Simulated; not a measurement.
All-electron atom: Es XVIII in [Hg] 5f2.

Calculated with a radial shooting solver on a logarithmic mesh with Libxc functionals: Dirac Kohn-Sham, PBE, spin-unpolarised, spherical densities, point nucleus; open shells are shared between the two j in proportion to 2j + 1.

Energy parts (eV):
part                       energy
total                  -923015.16
kinetic                1188731.07
electron-nucleus      -2407966.74
Hartree                 310820.83
exchange-correlation    -14600.32

Orbitals (lengths in bohr, moments of r in powers of bohr):
orbital      occ.  eigenvalue (eV)      <r>
1s1/2           2        -139324.5  0.01216
2s1/2           2        -27055.88  0.05021
2p1/2           2        -26144.76  0.04023
2p3/2           4        -20587.32  0.05149
3s1/2           2        -7247.268   0.1313
3p1/2           2        -6836.269   0.1228
3p3/2           4        -5530.632   0.1430
3d3/2           4        -4905.547   0.1227
3d5/2           6        -4653.280   0.1285
4s1/2           2        -2177.587   0.2832
4p1/2           2        -1989.115   0.2805
4p3/2           4        -1635.145   0.3188
4d3/2           4        -1343.488   0.3125
4d5/2           6        -1280.300   0.3235
4f5/2           6        -896.6678   0.3061
4f7/2           8        -879.1480   0.3113
5s1/2           2        -756.6786   0.5708
5p1/2           2        -678.7376   0.5867
5p3/2           4        -583.7464   0.6590
5d3/2           4        -468.5341   0.7044
5d5/2           6        -453.3558   0.7255
6s1/2           2        -347.2210    1.074
5f5/2    0.857143        -318.0413   0.8315
6p1/2           0        -316.3492    1.126
5f7/2     1.14286        -314.8062   0.8416
6p3/2           0        -286.7948    1.236
7s1/2           0        -202.7558    1.767

The highest occupied level is 5f7/2 at -314.81 eV. The configuration is held as typed, so some empty levels lie below it. Summed over all electrons, <r^2> = 17.32 bohr^2, which gives a Langevin (diamagnetic) susceptibility term of -13.7 x 10^-6 cm^3/mol. The density falls to 0.001 e/bohr^3 at r = 2.07 bohr.

Cost: the run behind this took 0.22 s (wall time) on one thread (processor not recorded).
